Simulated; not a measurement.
Basis sets compared for (EtCd-mu-OH)2 (C4H12Cd2O2). Total charge 0; singlet. Geometry PBE-D4/def2-SVP. The program on 4 threads of Arm Neoverse V1 on a shared host; times are rough, and most runs start from earlier orbitals.

```xyz
20

C    -2.7223   -1.7947   -2.0890
C    -2.3217   -3.2729   -2.1178
C     2.1087    2.1649    2.4327
C     3.2661    2.7049    1.5869
Cd   -1.3713   -0.5446   -0.9875
Cd    0.7388    0.9231    1.3453
O    -0.1091    1.1532   -0.7020
O    -0.5200   -0.7768    1.0582
H    -2.8044   -1.3808   -3.1152
H    -3.7179   -1.6605   -1.6152
H    -1.3369   -3.4328   -2.6051
H    -3.0605   -3.8882   -2.6800
H    -2.2497   -3.7105   -1.0998
H     0.1880    1.7252   -1.4290
H     2.4825    1.5772    3.2967
H     1.5024    2.9942    2.8550
H     3.9409    3.3595    2.1840
H     3.8977    1.8925    1.1693
H     2.9125    3.3115    0.7264
H    -0.8238   -1.3445    1.7861
```

In the def2 sets Cd takes a core potential; there is no spin–orbit coupling.

Binding counts from free atoms (C triplet, Cd singlet, O triplet, H doublet) in the same basis, without a counterpoise term.

| level | functions | energy (Eh) | HOMO (eV) | LUMO (eV) | binding per atom (eV) | wall time |
| --- | --- | --- | --- | --- | --- | --- |
| PBE-D4/def2-SVP | 206 | -644.9746 | -5.35 | -1.30 | 3.62 | 3.9 s |
| PBE0-D4/def2-SVP | 206 | -644.9884 | -6.43 | -0.47 | 3.57 | 6 s |

(1) Estimate the rows for PBE-D4/def2-TZVP (with forces), PBE0-D4/def2-TZVP.

## Answers

(1) 
```json
{"level": "PBE-D4/def2-TZVP (with forces)", "functions": "338", "energy (Eh)": "-645.4161", "HOMO (eV)": "-5.46", "LUMO (eV)": "-1.54", "binding per atom (eV)": "3.59", "wall time": "7.5 s"}
{"level": "PBE0-D4/def2-TZVP", "functions": "338", "energy (Eh)": "-645.4188", "HOMO (eV)": "-6.50", "LUMO (eV)": "-0.72", "binding per atom (eV)": "3.53", "wall time": "15 s"}
```
